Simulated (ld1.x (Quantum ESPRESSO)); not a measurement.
**Pseudopotential generation for iridium: RRKJ, PW91, scalar-relativistic.**

Input for ld1.x (Quantum ESPRESSO) 7.5:

```
&input
   title='Ir', zed=77., rel=1, dft='PW91', iswitch=3,
   config='[Xe] 4f14 5d6 6s0 6p0',
   nld=3, rlderiv=2.20, eminld=-12.0, emaxld=5.0, deld=0.04
 /
 &inputp
   pseudotype=2, tm=.false., rho0=0.001, lloc=-1, rcloc=1.85,
   nlcc=.true., rcore=1.55,
   file_pseudopw='Ir.UPF', file_wfcaegen='ae.wfc', file_wfcncgen='nc.wfc', file_beta='beta', file_chi='chi'
 /
3
5S  1  0   2.00   0.00  1.55  1.55  0.0
5P  2  1   6.00   0.00  1.95  1.95  0.0
5D  3  2   6.00   0.00  2.00  2.00  0.0
 &test
   configts(1)='5s2 5p6 5d6 6s0 6p0'
 /
```

Command:

```bash
ld1.x < Ir.in > Ir.out
```

Resulting log (shortened: banner, matrices, multipoles, cross overlaps and the repeated all-electron block are left out):

```
Program LD1 v.7.5
     --------------------------- All-electron run ----------------------------

     Ir
     scalar relativistic calculation

     atomic number is 77.00
     dft =PW91   lsd =0 sic =0 latt =0  beta=0.20 tr2=1.0E-14
     Exchange-correlation= PW91
                           (   1   4   2   2   0   0   0)
     mesh =1277 r(mesh) = 100.10249 a.u. xmin = -7.00 dx = 0.01250
     1 Ry =  13.60569312 eV, c = 137.03599908

     n l     nl                  e(Ry)          e(Ha)          e(eV)
     1 0     1S 1( 2.00)     -5598.9099     -2799.4550    -76177.0504
     2 0     2S 1( 2.00)      -981.3707      -490.6853    -13352.2286
     2 1     2P 1( 6.00)      -852.7914      -426.3957    -11602.8177
     3 0     3S 1( 2.00)      -231.3288      -115.6644     -3147.3888
     3 1     3P 1( 6.00)      -193.7396       -96.8698     -2635.9619
     4 0     4S 1( 2.00)       -51.1890       -25.5945      -696.4613
     4 1     4P 1( 6.00)       -38.8626       -19.4313      -528.7530
     3 2     3D 1(10.00)      -152.3900       -76.1950     -2073.3718
     5 0     5S 1( 2.00)        -9.5317        -4.7658      -129.6849
     5 1     5P 1( 6.00)        -6.3314        -3.1657       -86.1432
     4 2     4D 1(10.00)       -23.7327       -11.8663      -322.8994
     4 3     4F 1(14.00)        -6.9159        -3.4579       -94.0952
     5 2     5D 1( 6.00)        -2.7170        -1.3585       -36.9672
     6 0     6S 1( 0.00)        -2.3169        -1.1585       -31.5235
     6 1     6P 1( 0.00)        -1.6734        -0.8367       -22.7676

     final scf error:  7.3E-15 reached in  31 iterations

     Etot =  -35654.301048 Ry,  -17827.150524 Ha, -485101.478579 eV

     Ekin =   39650.123067 Ry,   19825.061534 Ha,  539467.406742 eV
     Encl =  -88308.908203 Ry,  -44154.454101 Ha,-1201503.905032 eV
     Eh   =   13698.169630 Ry,    6849.084815 Ha,  186373.092339 eV
     Exc  =    -693.685543 Ry,    -346.842772 Ha,   -9438.072627 eV

     normalization and overlap integrals

     s(1S/1S) =  1.000000  <r> =   0.0174  <r2> =    0.0004  r(max) =   0.0108
     s(2S/2S) =  1.000000  <r> =   0.0736  <r2> =    0.0064  r(max) =   0.0620
     s(2P/2P) =  1.000000  <r> =   0.0662  <r2> =    0.0054  r(max) =   0.0514
     s(3S/3S) =  1.000000  <r> =   0.1904  <r2> =    0.0415  r(max) =   0.1749
     s(3P/3P) =  1.000000  <r> =   0.1913  <r2> =    0.0424  r(max) =   0.1749
     s(4S/4S) =  1.000000  <r> =   0.4233  <r2> =    0.2022  r(max) =   0.3990
     s(4P/4P) =  1.000000  <r> =   0.4505  <r2> =    0.2307  r(max) =   0.4195
     s(3D/3D) =  1.000000  <r> =   0.1733  <r2> =    0.0352  r(max) =   0.1414
     s(5S/5S) =  1.000000  <r> =   0.9752  <r2> =    1.0667  r(max) =   0.8880
     s(5P/5P) =  1.000000  <r> =   1.1247  <r2> =    1.4283  r(max) =   1.0062
     s(4D/4D) =  1.000000  <r> =   0.4784  <r2> =    0.2647  r(max) =   0.4247
     s(4F/4F) =  1.000000  <r> =   0.5347  <r2> =    0.3500  r(max) =   0.3940
     s(5D/5D) =  1.000000  <r> =   1.5450  <r2> =    2.7620  r(max) =   1.2760
     s(6S/6S) =  1.000000  <r> =   2.4000  <r2> =    6.4305  r(max) =   2.1569
     s(6P/6P) =  1.000000  <r> =   2.9239  <r2> =    9.5282  r(max) =   2.6345

     ------------------------ End of All-electron run ------------------------

     --------------------- Generating NC pseudopotential ---------------------

      Generating local potential from pseudized AE potential:
      Matching radius rcloc =   1.8500

      Local pseudo, rcloc= 1.833 Estimated cut-off energy=     6.94 Ry

      Computing core charge for nlcc:

       r > 1.56 : true rho core
       r < 1.56 : rho core = a sin(br)/r    a=   0.51  b=   1.80

      Integrated core pseudo-charge :   0.52

      Wfc   5S  rcut= 1.539  Estimated cut-off energy=       23.39 Ry
      Using 4 Bessel functions for this wfc, rho(0) = 0.001
      This function has    0 nodes for 0 < r <    1.539

      Wfc   5P  rcut= 1.927  Estimated cut-off energy=       50.27 Ry
      This function has    0 nodes for 0 < r <    1.927

      Wfc   5D  rcut= 1.976  Estimated cut-off energy=       60.45 Ry
      This function has    0 nodes for 0 < r <    1.976

     ------------------- End of pseudopotential generation -------------------

     Computing logarithmic derivative in   2.19782

       Warning: n=2, l=0 expected 1 nodes, found 2
       Setting wfc to zero for this iteration
       (This warning will only be printed once per wavefunction)

     Computing logarithmic derivative in   2.19782
     Computing the partial wave expansion
     R is outside the sphere for l=    0 j= 0.00
     R is outside the sphere for l=    1 j= 0.00
     R is outside the sphere for l=    2 j= 0.00

     ---------------------- Testing the pseudopotential ----------------------

     Ir
     scalar relativistic calculation

     atomic number is 77.00   valence charge is 17.00
     dft =PW91   lsd =0 sic =0 latt =0  beta=0.20 tr2=1.0E-14
     mesh =1277 r(mesh) = 100.10249 xmin = -7.00 dx = 0.01250

     n l     nl             e AE (Ry)        e PS (Ry)    De AE-PS (Ry)
     1 0     5S   1( 2.00)       -9.53166       -9.53166       -0.00000
     2 1     5P   1( 6.00)       -6.33141       -6.33141       -0.00000
     3 2     5D   1( 6.00)       -2.71704       -2.71704        0.00000
     2 0     6S   1( 0.00)       -2.31694       -2.31694        0.00000
     3 1     6P   1( 0.00)       -1.67339       -1.71211        0.03872  !

     eps = 9.7E-15  iter = 93

     Etot =  -35654.301048 Ry,  -17827.150524 Ha, -485101.478579 eV
     Etotps =  -206.787807 Ry,    -103.393904 Ha,   -2813.491449 eV

     Ekin =      62.971218 Ry,      31.485609 Ha,     856.767061 eV
     Encl =    -376.302501 Ry,    -188.151251 Ha,   -5119.856351 eV
     Ehrt =     138.351485 Ry,      69.175743 Ha,    1882.367854 eV
     Ecxc =     -19.684028 Ry,      -9.842014 Ha,    -267.814851 eV
     (Ecc =      -0.299412 Ry,      -0.149706 Ha,      -4.073707 eV)
     Epseu=     -12.123981 Ry,      -6.061990 Ha,    -164.955163 eV

     ---------------------- End of pseudopotential test ----------------------
```

Note: ghost state, extra bound levels that the all-electron valence spectrum of the same l lacks: s at -149.3 eV. A true bound ghost makes a file unfit for plane-wave use.

Generation and configuration tests took about 6 s on one core of a shared server CPU.
